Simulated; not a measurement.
Input (RI-MP2/def2-TZVPPD): A basis named .json is the Basis Set Exchange file of that set.

Input:
```yaml
crystal:
  periodic: [false, false, false]
  atoms:
    - {symbol: Cd, position_ang: [-0.00000000, -0.00000000, -0.99187572]}
    - {symbol: Se, position_ang: [0.00000000, 0.00000000, 1.40029513]}
basis:
  gaussian:
    orbitals: def2-TZVPPD.json
    fitting: {mean_field: def2-universal-jkfit, correlation: def2-TZVPPD-RIFIT.json}
magnetization: {spin_polarized: false}
correlation: {method: mp2, electrons: outside_noble_gas}
```

End of the output:

```
integrals: 0.05 GiB planned
521 factors; integrals over basis functions are off by at most 5.2e-1 eV
351 factors; integrals over basis functions are off by at most 1.2e2 eV
mean field: 0.32 GiB planned
mean field evaluation 1: about -69841.3400 eV, gradient 2.3e1 eV
mean field evaluation 2: about -69842.0114 eV, gradient 2.3e1 eV
mean field evaluation 4: about -69843.2443 eV, gradient 6.5e-1 eV
mean field evaluation 8: about -69834.6463 eV, gradient 3.4e1 eV
mean field evaluation 16: about -69842.7016 eV, gradient 1.3e1 eV
mean field -69843.24706737 eV, -2566.6919882726 hartree, gradient 1.9e-6 eV, S^2 0.000000; 3 other end points of the search recorded, 0 dependent functions left out; unrestricted orbitals would lower it
18 core orbitals not correlated
reference -69843.24706737 eV, -2566.6919882726 hartree; 9, 9 occupied and 86, 86 virtual orbitals, 351 factors
second order -16.12807810 eV of doubles, -0.00000000 eV of singles
Total energy: -69859.37514547 eV, -2567.2846842109 hartree
```
